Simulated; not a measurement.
Family: H-ended zinc-blende InN [110] rods of face-fused cages. Gas-phase values, no solvent. Each species was relaxed from one start; no search for lower structures was made at this level. In the def2 sets, heavy atoms carry core potentials. All members: neutral, multiplicity 1. Level: PBE-D3(BJ)/def2-SVP.  The removal energy is E(N − 1 electrons) − E(N electrons) at the parent's geometry; ε(HOMO) is measured against the vacuum level.

```csv
species,−ε(HOMO) (eV),vertical ionisation energy (Delta-SCF) (eV)
In23N23H52 rod of 10 cages,4.29,5.85
In19N19H44 rod of 8 cages,4.48,6.09
In15N15H36 rod of 6 cages,4.73,6.40
In11N11H28 rod of 4 cages,5.03,withheld
In7N7H20 rod of 2 cages,5.51,7.51
```

Question: Fit vertical ionisation energy (Delta-SCF) = a + b·x to the 4 complete rows by least squares, with x = −ε(HOMO) in eV. Give a, b and the rms residual, and predict the withheld value.

Answer: Means of the 4 rows: x̄ = 4.7525, ȳ = 6.4625 eV. Σ(x − x̄)² = 0.86247 and Σ(x − x̄)(y − ȳ) = 1.1797, so b = 1.368 and a = ȳ − b·x̄ = -0.039 eV. The rms residual is 0.020 eV. At x = 5.03 the line gives 6.84 eV. The run for In11N11H28 rod of 4 cages gave 6.80 eV, so the line is off by 0.04 eV, within twice the rms residual.

Codes: unnamed code.
